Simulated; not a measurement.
Results of a calculation; reference values are marked as such.
All-electron atom: Mo3+ in [Kr] 4d3. Level of theory: scalar-relativistic Kohn-Sham, OLYP, spin-polarised, spherical densities, finite nucleus; open shells are filled with parallel spins first (spin-orbit coupling, left out, can overturn this in heavy ions); Fermi nuclear charge, rms radius 4.4091 fm (a radial shooting solver on a logarithmic mesh with Libxc functionals).

X-ray form factor f0, the Fourier transform of the density (f0(0) = 39):

sin(theta)/lambda (1/angstrom)  f0 (electrons)
0.05                                    38.537
0.1                                     37.236
0.15                                    35.325
0.2                                     33.084
0.25                                    30.764
0.3                                     28.542
0.4                                     24.734
0.5                                     21.832
0.6                                     19.586
0.8                                     16.014
1                                       12.964
1.25                                     9.903
1.5                                      7.837
2                                        5.806

Time and hardware: the calculation behind this took 0.21 s of wall time on one thread (processor not recorded).
